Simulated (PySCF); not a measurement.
J couplings in C3H7Ga

Geometry:
```csv
atom,x (Å),y (Å),z (Å)
C1,-0.229,1.497,0.085
C2,-0.068,0.164,0.019
C3,-1.224,-0.781,0.181
Ga4,1.756,-0.477,-0.314
H5,0.610,2.192,-0.031
H6,-1.214,1.955,0.258
H7,-1.064,-1.467,1.029
H8,-2.175,-0.249,0.350
H9,-1.346,-1.421,-0.708
H10,2.896,0.602,-0.426
H11,2.065,-2.013,-0.470
```

Couplings: B3LYP/pcJ-1 (pcSseg-1 on Ga) (without the spin–dipole term) in PySCF 2.14, geometry PBE0-D3(BJ)/def2-SVP; gas phase, one conformer, non-relativistic. Couplings are averaged over pairs made equivalent by symmetry, fast rotation or ring inversion, so a value needn't be that of the named pair in this geometry, while other rotamers aren't included; one pair stands for each set, and the list holds those of at least 1.5 Hz over up to four bonds.

Isotopes: $^{13}$C, $^{1}$H.

```json
{"pair": "C1, C2", "bonds": "1", "J (Hz)": "63.8"}
{"pair": "C1, H5", "bonds": "1", "J (Hz)": "171.4"}
{"pair": "C1, H6", "bonds": "1", "J (Hz)": "159.5"}
{"pair": "C2, C3", "bonds": "1", "J (Hz)": "?"}
{"pair": "C3, H7", "bonds": "1", "J (Hz)": "?"}
{"pair": "C2, H5", "bonds": "2", "J (Hz)": "3.7"}
{"pair": "C2, H6", "bonds": "2", "J (Hz)": "-3.4"}
{"pair": "C2, H7", "bonds": "2", "J (Hz)": "-5.6"}
{"pair": "C2, H10", "bonds": "2", "J (Hz)": "?"}
{"pair": "H5, H6", "bonds": "2", "J (Hz)": "4.1"}
{"pair": "H7, H8", "bonds": "2", "J (Hz)": "-15.7"}
{"pair": "H10, H11", "bonds": "2", "J (Hz)": "?"}
{"pair": "C1, H7", "bonds": "3", "J (Hz)": "8.9"}
{"pair": "C1, H10", "bonds": "3", "J (Hz)": "3.2"}
{"pair": "C3, H5", "bonds": "3", "J (Hz)": "?"}
{"pair": "C3, H6", "bonds": "3", "J (Hz)": "10.7"}
{"pair": "C3, H10", "bonds": "3", "J (Hz)": "1.9"}
{"pair": "H5, H7", "bonds": "4", "J (Hz)": "-2.0"}
{"pair": "H6, H7", "bonds": "4", "J (Hz)": "-2.1"}
{"pair": "H6, H10", "bonds": "4", "J (Hz)": "?"}
```

Question: Estimate the withheld couplings, with signs.

Answer: 
- $^{1}J$(C2,C3) = 38.6 Hz (bond length 1.502 Å)
- $^{1}J$(C3,H7) = 132.9 Hz (bond length 1.103 Å, sp3 carbon)
- $^{2}J$(C2,H10) = 22.9 Hz (mean over equivalent pairs that range from 22.0 to 23.7 Hz in this conformer)
- $^{2}J$(H10,H11) = 47.8 Hz (angle at Ga4 121°)
- $^{3}J$(C3,H5) = 15.2 Hz (dihedral angle 180°)
- $^{4}J$(H6,H10) = 3.2 Hz (mean over equivalent pairs that range from -0.4 to 6.8 Hz in this conformer)

Relativistic effects of the heavier atoms present are left out.

Run time: the PySCF run behind this (11 atoms in its input) needed 20 s of wall time on one thread (processor not recorded).
